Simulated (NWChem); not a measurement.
```csv
,SMILES,formula,geometry optimised at
A,[F][AlH][SiH3],AlSiH4F,PBE0/def2-SVP
B,[NH]=[Ti]([NH2])[OH],TiN2H4O,PBE-D3(BJ)/def2-SVP
C,[Br][Be][S]C,CH3BeBrS,B3LYP/6-31G* (spherical d)
D,[NH]=[Ti]([OH])[F],TiNH2OF,PBE-D3(BJ)/def2-SVP
```

Problem. Rank by dipole moment, lowest first, as NWChem gives it at PBE/6-31G*. Flexible species stand in one conformer each, which need not be the lowest.

Solution. B (0.71 D), A (1.09 D), C (1.89 D), D (2.21 D)
